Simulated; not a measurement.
The first iterations of a band of C₃H₅FSi (10 atoms, charge 0, multiplicity 1).

Level of theory: RKS BLYP-D4/def2-SVP.

```json
{
  "movable images": "7",
  "climbing image": "yes",
  "spring": "5.0 eV/Å²",
  "optimiser": "quadratic models (default)",
  "start path": "through a guess of the saddle point",
  "force threshold": "0.05 eV/Å",
  "iteration limit": "60",
  "end points": "relaxed"
}
```

Initial state:

```xyz
10
Properties=species:S:1:pos:R:3
C -1.463 -0.608 -0.249
C -0.063 -0.116 -0.062
C 1.204 -0.435 -0.370
F 1.800 -1.437 -1.043
Si 1.187 1.115 0.596
H -1.958 -0.774 0.731
H -2.077 0.143 -0.789
H -1.492 -1.558 -0.821
H 1.384 2.459 -0.039
H 1.562 1.160 2.048
```

Final state:

```xyz
10
Properties=species:S:1:pos:R:3
C -1.365 -0.634 -0.081
C -0.160 0.223 0.171
C 1.107 -0.047 -0.270
F 1.272 -1.201 -1.007
Si 2.690 0.970 0.018
H -1.807 -0.977 0.880
H -2.162 -0.050 -0.591
H -1.116 -1.517 -0.696
H 1.912 2.038 0.821
H -0.288 1.145 0.758
```

| iteration | highest image above the first end (eV) | largest band force component (eV/Å) |
| --- | --- | --- |
| 1 | 5.783 | 22.870 |
| 2 | 3.147 | 7.731 |
| 3 | 2.383 | 3.992 |
| 4 | 1.936 | 1.783 |
| 5 | 1.667 | 1.250 |
| 6 | 1.602 | 1.057 |
| 7 | 1.614 | 1.004 |
| 8 | 1.675 | 1.084 |
| 9 | 1.620 | 0.578 |

Problem. Does the band converge within its limit, and where does its top end?

Solution. The run converged. It ended after 27 iterations with the highest image 1.619 eV above the first end. The profile has 2 maxima (images 3, 6) with wells between them (image 5): this band takes more than one step, which may be the mechanism or a detour left from its start path. A vibrational analysis at the climbing image gives one clearly imaginary mode, 801i cm⁻¹: a first-order saddle point. The orbitals stay closed-shell, which can raise the energy where a bond breaks towards radicals; this wasn't checked here.

Time of the run: 110 s on 2 threads of AMD EPYC 9R45 96-Core Processor (Zen 5), with other jobs on the host, peak memory 0.16 GiB.
